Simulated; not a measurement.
Values are calculated unless marked as measured or tabulated.
Effect of the nuclear size on neutral livermorium, [Rn] 5f14 6d10 7s2 7p4. Code: a radial shooting solver on a logarithmic mesh with Libxc functionals. Model: Dirac Kohn-Sham, exchange-only LDA, spin-unpolarised, spherical densities, finite nucleus; open shells are shared between the two j in proportion to 2j + 1; Fermi nuclear charge, rms radius 6.12 fm. The rms radius is varied about that value; shifts are against it.

| rms radius (fm) | total energy shift (eV) | density at nucleus (e/bohr^3) | 1s1/2 shift (meV) | 2s1/2 shift (meV) | 6s1/2 shift (meV) | 6p1/2 shift (meV) | 7s1/2 shift (meV) | 7p1/2 shift (meV) | 7p3/2 shift (meV) |
|---|---|---|---|---|---|---|---|---|---|
| 5.2654 | -1080 | 5.864e+07 | -374000 | -83900 | -466 | -79.8 | -71.2 | -7.00 | 2.73 |
| 5.7675 | -445 | 5.344e+07 | -155000 | -34700 | -193 | -33.1 | -29.4 | -2.91 | 1.13 |
| 6.1226 | 0 | 5.027e+07 | 0.000 | 0.000 | 0.000 | 0.000 | 0.000 | 0.000 | 0.000 |
| 6.3981 | 345 | 4.806e+07 | 120000 | 26900 | 149 | 25.8 | 22.8 | 2.26 | -0.881 |
| 7.5308 | 1760 | 4.067e+07 | 613000 | 137000 | 759 | 132 | 116 | 11.6 | -4.51 |

Slopes of the eigenvalues against <r^2> in GHz/fm^2, as finite differences over the two radii next to the reference (eigenvalue slopes, not the field-shift constants of lines): 1s1/2 8660000, 2s1/2 1940000, 6s1/2 10800, 6p1/2 1860, 7s1/2 1650, 7p1/2 163, 7p3/2 -63.5.

Time and hardware: 5 timed runs behind this took 0.19 s of wall time each, on one thread (processor not recorded).
